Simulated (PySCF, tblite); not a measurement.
Isomers of C4H10ClSi (doublet state). Computed values, GFN2-xTB/tblite, gas phase, harmonic and unscaled. The method is semi-empirical: single wavenumbers can be off by several per cent or more. Modes of hydrogen on silicon can be 10 to 20 % off. One conformer each. Open shells enter through the occupations alone, without spin polarisation, and single modes of such species can be off by tens of per cent.

Electronic energies: B3LYP/pcH-1 single points on the GFN2-xTB geometries (PySCF, gas phase).

```tsv
SMILES	electronic energy, lowest = 0 (kJ/mol)
[CH2][SiH2]C(C)(C)Cl	50.9
C[C]([SiH3])CCCl	65.2
C[SiH]C(C)(C)Cl	0.0
[CH2][C@](C)(Cl)[SiH2]C	42.5
[CH2][C@H]([SiH3])CCCl	91.2
C[C@@H]([SiH2])CCCl	58.2
C[C@H]([SiH3])C[CH]Cl	88.3
```

Task: How do GFN2-xTB zero-point energies change the relative energies?

Result: 
```json
{"SMILES": "C[SiH]C(C)(C)Cl", "ZPE (kJ/mol)": "333.9", "of it from modes above 1550 cm⁻¹": "176.2", "electronic (kJ/mol)": "0.0", "with ZPE, lowest = 0 (kJ/mol)": "0.0", "lowest mode (cm⁻¹)": "56", "rings": "0"}
{"SMILES": "[CH2][C@](C)(Cl)[SiH2]C", "ZPE (kJ/mol)": "317.8", "of it from modes above 1550 cm⁻¹": "173.3", "electronic (kJ/mol)": "42.5", "with ZPE, lowest = 0 (kJ/mol)": "26.4", "lowest mode (cm⁻¹)": "69", "rings": "0"}
{"SMILES": "[CH2][SiH2]C(C)(C)Cl", "ZPE (kJ/mol)": "319.1", "of it from modes above 1550 cm⁻¹": "172.1", "electronic (kJ/mol)": "50.9", "with ZPE, lowest = 0 (kJ/mol)": "36.0", "lowest mode (cm⁻¹)": "57", "rings": "0"}
{"SMILES": "C[C@@H]([SiH2])CCCl", "ZPE (kJ/mol)": "332.3", "of it from modes above 1550 cm⁻¹": "170.2", "electronic (kJ/mol)": "58.2", "with ZPE, lowest = 0 (kJ/mol)": "56.6", "lowest mode (cm⁻¹)": "65", "rings": "0"}
{"SMILES": "C[C]([SiH3])CCCl", "ZPE (kJ/mol)": "318.9", "of it from modes above 1550 cm⁻¹": "164.0", "electronic (kJ/mol)": "65.2", "with ZPE, lowest = 0 (kJ/mol)": "50.2", "lowest mode (cm⁻¹)": "29", "rings": "0"}
{"SMILES": "C[C@H]([SiH3])C[CH]Cl", "ZPE (kJ/mol)": "318.9", "of it from modes above 1550 cm⁻¹": "166.2", "electronic (kJ/mol)": "88.3", "with ZPE, lowest = 0 (kJ/mol)": "73.3", "lowest mode (cm⁻¹)": "48", "rings": "0"}
{"SMILES": "[CH2][C@H]([SiH3])CCCl", "ZPE (kJ/mol)": "316.3", "of it from modes above 1550 cm⁻¹": "167.5", "electronic (kJ/mol)": "91.2", "with ZPE, lowest = 0 (kJ/mol)": "73.7", "lowest mode (cm⁻¹)": "72", "rings": "0"}
```

The zero-point energies span 17.6 kJ/mol, from `[CH2][C@H]([SiH3])CCCl` to `C[SiH]C(C)(C)Cl`. The lowest isomer stays, but the order above it changes.

Task: And how do the electronic energies of GFN2-xTB itself compare?

Result: `C[SiH]C(C)(C)Cl` 0.0; `[CH2][C@](C)(Cl)[SiH2]C` 53.5; `[CH2][SiH2]C(C)(C)Cl` 64.5; `C[C@@H]([SiH2])CCCl` 7.9; `C[C]([SiH3])CCCl` 16.3; `C[C@H]([SiH3])C[CH]Cl` 31.8; `[CH2][C@H]([SiH3])CCCl` 54.8 kJ/mol, lowest = 0. Against the energies above, taken from the same isomer `C[SiH]C(C)(C)Cl`, the largest difference is 56.5 kJ/mol.

Task: What do entropy and thermal enthalpy add at 298.15 K and 1 bar (rigid rotor, harmonic oscillator, one conformer each)?

Result: 
```tsv
SMILES	point group	symmetry number	S (J/(mol K))	H − H(0) (kJ/mol)	ZPE + H − H(0) − TS (kJ/mol)
C[SiH]C(C)(C)Cl	C1	1	400.0	27.43	242.1
[CH2][C@](C)(Cl)[SiH2]C	C1	1	407.1	28.91	225.4
[CH2][SiH2]C(C)(C)Cl	C1	1	405.7	28.44	226.6
C[C@@H]([SiH2])CCCl	C1	1	396.0	25.98	240.2
C[C]([SiH3])CCCl	C1	1	412.3	27.18	223.2
C[C@H]([SiH3])C[CH]Cl	C1	1	402.6	26.93	225.8
[CH2][C@H]([SiH3])CCCl	C1	1	400.4	27.06	224.0
```

S holds R ln(2S + 1) for the spin.

Wall time of the runs with 16 atoms in the input: PySCF (7 runs), 62 s to 1.7 min each. They ran on one thread of various Arm Neoverse and Intel Xeon processors. The hosts were shared with other jobs.
